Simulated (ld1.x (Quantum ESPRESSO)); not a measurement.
**Building the ultrasoft potential for Zr (Z = 40) (PBE, scalar-relativistic).**

Zr, ultrasoft, made with ld1.x (Quantum ESPRESSO) 7.5 (PBE, scalar-relativistic). Core [Kr], reference 4d3 5s1 5p0. Waves: 5s (bound): rcut 2.50, rcutus 3.50 bohr; 5s channel at 4.1 Ry: rcut 2.50, rcutus 3.50 bohr; 5p (bound, empty): rcut 3.90, rcutus 4.35 bohr; 5p channel at 2.2 Ry: rcut 3.90, rcutus 4.35 bohr; 4d (bound): rcut 2.55, rcutus 2.80 bohr; 4d channel at 1.8 Ry: rcut 2.55, rcutus 2.80 bohr. Local part: all-electron potential smoothed inside 2.15 bohr (lloc = -1). Core correction: Bessel-smoothed model core inside 2.10 bohr. Augmentation charge: PSQ, inside the norm-conserving radii.

Problem. Does this generation succeed?

Solution. No. ld1.x (Quantum ESPRESSO) 7.5 stopped with "chargeps: negative rho": the pseudo-density turned negative during the self-consistent test, most likely because a state had been found with a wrong node count and its wave set to zero before. Before that it printed "Warning: n=1, l=0 expected 0 nodes, found 1".

The calculation behind this lasted 0.67 s of wall time on one thread (processor not recorded).
